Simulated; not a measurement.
The numbers below are computed, except where a source is named.
The nuclear charge of neutral radon is varied continuously with 86 electrons held in [Rn]. Code: a radial shooting solver on a logarithmic mesh with Libxc functionals. Model: Dirac Kohn-Sham, BLYP, spin-unpolarised, spherical densities, point nucleus. By the Hellmann-Feynman theorem dE/dZ = E(electron-nucleus)/Z, the electronic potential at the nucleus.

[
 {"Z": "85.8", "E (hartree)": "-23482.7000", "E(electron-nucleus)/Z (hartree)": "-697.688", "HOMO": "6p3/2", "e(HOMO) (eV)": "-4.968", "<r> HOMO (bohr)": "2.685"},
 {"Z": "86", "E (hartree)": "-23622.5110", "E(electron-nucleus)/Z (hartree)": "-700.422", "HOMO": "6p3/2", "e(HOMO) (eV)": "-6.621", "<r> HOMO (bohr)": "2.611"},
 {"Z": "86.2", "E (hartree)": "-23762.8690", "E(electron-nucleus)/Z (hartree)": "-703.160", "HOMO": "6p3/2", "e(HOMO) (eV)": "-8.353", "<r> HOMO (bohr)": "2.545"},
 {"Z": "86.4", "E (hartree)": "-23903.7754", "E(electron-nucleus)/Z (hartree)": "-705.905", "HOMO": "6p3/2", "e(HOMO) (eV)": "-10.160", "<r> HOMO (bohr)": "2.486"},
 {"Z": "86.6", "E (hartree)": "-24045.2314", "E(electron-nucleus)/Z (hartree)": "-708.656", "HOMO": "6p3/2", "e(HOMO) (eV)": "-12.036", "<r> HOMO (bohr)": "2.431"},
 {"Z": "86.8", "E (hartree)": "-24187.2381", "E(electron-nucleus)/Z (hartree)": "-711.413", "HOMO": "6p3/2", "e(HOMO) (eV)": "-13.979", "<r> HOMO (bohr)": "2.380"},
 {"Z": "87", "E (hartree)": "-24329.7969", "E(electron-nucleus)/Z (hartree)": "-714.177", "HOMO": "6p3/2", "e(HOMO) (eV)": "-15.985", "<r> HOMO (bohr)": "2.334"}
]

The central difference of E at Z = 86 is -700.422 hartree, to compare with the third column; the second derivative is -13.7 hartree.

Cost: 7 timed runs behind this needed 0.2 s of wall time each, on one thread (processor not recorded).
